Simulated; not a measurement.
Values are calculated unless marked as measured or tabulated.
All-electron atom: Ac65+ in [Ar] 3d6 (the NIST ground configuration). Level of theory: Dirac Kohn-Sham, exchange-only PBE, spin-unpolarised, spherical densities, finite nucleus; open shells fill j = l - 1/2 first; Fermi nuclear charge, rms radius 5.6697 fm (a radial shooting solver on a logarithmic mesh with Libxc functionals).

Radial electron density D(r) = 4 pi r^2 rho(r):

```
   r/bohr * D(r) (the largest magnitude, 160, reaches the edge; | marks zero)
  0.00186 |              *
 0.002309 |                  *
 0.002865 |                       *
 0.003556 |                            *
 0.004413 |                                  *
 0.005477 |                                       *
 0.006798 |                                           *
 0.008437 |                                             *
  0.01047 |                                             *
    0.013 |                                           *
  0.01613 |                                        *
  0.02002 |                                       *
  0.02484 |                                          *
  0.03083 |                                                *
  0.03827 |                                                      *
   0.0475 |                                                      *
  0.05895 |                                               *
  0.07316 |                                     *
   0.0908 |                                  *
   0.1127 |                                     *
   0.1399 |                                     *
   0.1736 |                          *
   0.2154 |            *
   0.2674 |   *
   0.3318 |*
   0.4118 *
   0.5111 *
```

D(r) has 3 maxima, at r = 0.00936, 0.0428, 0.125 bohr, and minima at 0.0192, 0.0879 bohr, inside which lie 2.07, 11.19 electrons.

Time and hardware: the run behind this took 0.06 s on one thread (processor not recorded).
